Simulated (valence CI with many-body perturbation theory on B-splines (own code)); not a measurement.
Level structure of At71+

Level of theory: relativistic CI+MBPT: four valence electrons over a frozen Dirac-Fock core [Ne], radial functions for each j: 11 s, 11 p, 10 d, 8 f, 5 g, 2 h, with the one-electron correlation potential Σ1 (screened to all orders), the two-electron term Σ2, the three-electron term Σ3, Breit, model QED; selected single and double excitations, second order for the rest, scaled by the run's own slope (own B-spline code, finite nucleus).

No measured spectrum was set against this ion. As an estimate, large intervals hold to a few tenths of a per cent, small ones and those within an open d or f shell to about a per cent. Among the levels kept, up to 580 cm⁻¹ of a level comes from second order outside the variational space, and about a tenth of that is noise between levels of different J, which matters for small intervals.

Levels 91 to 135 of 164, with energies above the lowest level, (3s^2 3p1/2^2) J=0. "Leading %" is the weight of the configuration and term that name the level; weights of strongly mixed levels are sums over their largest components and can fall short, so below about 35 % the name and the second component can differ from the true leading terms, or belong to a minority configuration. In the jj column 3d3/2^4 stands for four electrons in 3d with j = 3/2. Lifetimes count E1, E2, E3, M1 and M2 decay at the calculated energies, and are blank where another channel may lead or the interval is too uncertain; long ones can be off by a factor of two.

```tsv
No.	Configuration	Term	J	E (eV)	Leading %	g	Second component	Lifetime	Leading jj
91	3s²3d²	¹S	0	2313.2	64		32 % 3s²3d² ³P	627 fs	3s^2 3d5/2^2 (96 %)
92	3s3p3d²	¹D°	2	2315.9	24	1.017	12 % 3s3p3d² ³D°	897 fs	3s 3p1/2 3d3/2 3d5/2 (96 %)
93	3s3p³	³P°	2	2322.8	50	1.452	19 % 3s3p³ ⁵S°	140 fs	3s 3p3/2^3 (99 %)
94	3s3p3d²	³D°	1	2323.4	51	0.980	11 % 3s3p3d² ³P°	697 fs	3s 3p1/2 3d3/2 3d5/2 (95 %)
95	3s3p3d²	³P°	0	2327.1	48		25 % 3s3p3d² ¹S°	748 fs	3s 3p1/2 3d3/2 3d5/2 (95 %)
96	3s3p3d²	⁵D°	3	2335.1	24	1.255	24 % 3s3p3d² ³D°	97.9 fs	3s 3p1/2 3d3/2 3d5/2 (87 %)
97	3s3p3d²	⁵D°	2	2338.6	22	1.324	14 % 3s3p3d² ³P°	115 fs	3s 3p1/2 3d3/2 3d5/2 (99 %)
98	3s3p3d²	³F°	4	2343.1	43	1.223	19 % 3s3p3d² ⁵D°	91.5 fs	3s 3p1/2 3d3/2 3d5/2 (89 %)
99	3s3p3d²	³F°	2	2355.4	20	1.172	20 % 3s3p3d² ³D°	78.6 fs	3s 3p1/2 3d3/2 3d5/2 (88 %)
100	3s3p3d²	³G°	3	2356.8	30	0.991	18 % 3s3p3d² ¹F°	102 fs	3s 3p1/2 3d3/2 3d5/2 (92 %)
101	3s3p³	¹P°	1	2364.7	35	1.172	25 % 3s3p³ ³D°	58.8 fs	3s 3p3/2^3 (98 %)
102	3s3p3d²	¹P°	1	2367.4	14	1.083	12 % 3s3p3d² ³D°	71.3 fs	3s 3p1/2 3d3/2 3d5/2 (81 %)
103	3p²3d²	³F	2	2369.2	40	0.757	22 % 3p²3d² ⁵G	3.86 ps	3p1/2^2 3d3/2^2 (99 %)
104	3p²3d²	³P	0	2399.9	58		26 % 3p²3d² ⁵D	3.67 ps	3p1/2^2 3d3/2^2 (98 %)
105	3s3p3d²	⁵D°	4	2450.6	32	1.280	18 % 3s3p3d² ⁵F°	779 fs	3s 3p1/2 3d5/2^2 (98 %)
106	3s3p3d²	³D°	2	2467.0	25	1.338	18 % 3s3p3d² ³P°	784 fs	3s 3p1/2 3d5/2^2 (99 %)
107	3s3p3d²	³G°	5	2469.4	36	1.198	22 % 3s3p3d² ⁵G°	1.07 ps	3s 3p1/2 3d5/2^2 (98 %)
108	3s3p3d²	³D°	3	2485.4	28	1.215	23 % 3s3p3d² ³F°	856 fs	3s 3p1/2 3d5/2^2 (99 %)
109	3s3p3d²	³G°	4	2488.1	29	1.061	17 % 3s3p3d² ¹G°	859 fs	3s 3p1/2 3d5/2^2 (98 %)
110	3s3p3d²	³D°	3	2492.0	36	1.146	16 % 3s3p3d² ³F°	541 fs	3s 3p1/2 3d5/2^2 (94 %)
111	3s3p3d²	³F°	2	2497.1	24	1.067	22 % 3s3p3d² ¹D°	622 fs	3s 3p1/2 3d5/2^2 (96 %)
112	3s3p3d²	³P°	1	2498.8	31	1.190	21 % 3s3p3d² ³D°	572 fs	3s 3p1/2 3d5/2^2 (96 %)
113	3s3p3d²	³P°	0	2501.6	76		18 % 3s3p3d² ⁵D°	711 fs	3s 3p1/2 3d5/2^2 (98 %)
114	3s3p3d²	³P°	1	2523.1	48	1.289	19 % 3s3p3d² ¹P°	584 fs	3s 3p1/2 3d5/2^2 (97 %)
115	3p²3d²	³F	3	2536.2	33	1.066	21 % 3p²3d² ⁵G	1.54 ps	3p1/2^2 3d3/2 3d5/2 (99 %)
116	3p²3d²	³P	2	2549.7	12	1.174	7 % 3p⁴ ¹D	425 fs	3p1/2^2 3d3/2 3d5/2 (77 %)
117	3p⁴	¹D	2	2550.7	26	1.206	12 % 3p⁴ ³P	147 fs	3p1/2 3p3/2^3 (38 %)
118	3p²3d²	¹G	4	2555.0	26	1.045	21 % 3p²3d² ³H	1.39 ps	3p1/2^2 3d3/2 3d5/2 (99 %)
119	3p²3d²	³P	1	2556.6	37	1.498	31 % 3p²3d² ⁵D	1.11 ps	3p1/2^2 3d3/2 3d5/2 (97 %)
120	3p⁴	³P	1	2558.9	71	1.520	8 % 3s3p²3d ⁵P	82.2 fs	3p1/2 3p3/2^3 (71 %)
121	3s3p²3d	⁵P	1	2575.2	32	1.669	21 % 3s3p²3d ³P	77.9 fs	3s 3p3/2^2 3d3/2 (86 %)
122	3s3p²3d	⁵D	3	2576.4	24	1.275	24 % 3s3p²3d ³F	126 fs	3s 3p3/2^2 3d3/2 (97 %)
123	3p⁴	¹D	2	2579.5	19	1.267	18 % 3s3p²3d ⁵D	81.1 fs	3s 3p3/2^2 3d3/2 (69 %)
124	3s3p²3d	³F	4	2584.0	43	1.202	22 % 3s3p²3d ⁵F	127 fs	3s 3p3/2^2 3d3/2 (98 %)
125	3s3p²3d	³D	1	2615.2	57	0.668	14 % 3s3p²3d ⁵F	72.1 fs	3s 3p3/2^2 3d3/2 (95 %)
126	3s3p²3d	³P	0	2630.1	82		11 % 3s3p²3d ⁵D	50.7 fs	3s 3p3/2^2 3d3/2 (94 %)
127	3s3p²3d	³D	2	2630.5	49	1.111	23 % 3s3p²3d ¹D	71.8 fs	3s 3p3/2^2 3d3/2 (95 %)
128	3s3p²3d	³F	3	2631.8	33	0.992	31 % 3s3p²3d ¹F	52.2 fs	3s 3p3/2^2 3d3/2 (98 %)
129	3s3p²3d	³D	1	2641.8	50	0.971	18 % 3s3p²3d ³P	45.1 fs	3s 3p3/2^2 3d3/2 (89 %)
130	3s3p²3d	³F	2	2647.3	27	1.032	22 % 3s3p²3d ³D	38.3 fs	3s 3p3/2^2 3d3/2 (81 %)
131	3s3p²3d	⁵F	5	2702.0	62	1.307	38 % 3s3p²3d ³G	493 fs	3s 3p3/2^2 3d5/2 (100 %)
132	3s3p²3d	³F	4	2706.2	50	1.307	34 % 3s3p²3d ⁵D	378 fs	3s 3p3/2^2 3d5/2 (97 %)
133	3p²3d²	³F	4	2714.1	31	1.175	12 % 3p²3d² ⁵D	914 fs	3p1/2^2 3d5/2^2 (96 %)
134	3p²3d²	³P	2	2726.2	22	1.195	16 % 3p²3d² ³F	841 fs	3p1/2^2 3d5/2^2 (98 %)
135	3s3p²3d	³P	0	2734.0	65		30 % 3s3p²3d ¹S	289 fs	3s 3p3/2^2 3d5/2 (94 %)
```

Where two levels of one J and parity lie close, their mixing, g and order are uncertain.

Cost: the calculation behind this took 2.3 min (wall time) on one thread of Intel Xeon Platinum 8259CL (Skylake/Cascade Lake). The host was shared, so the time is rough.
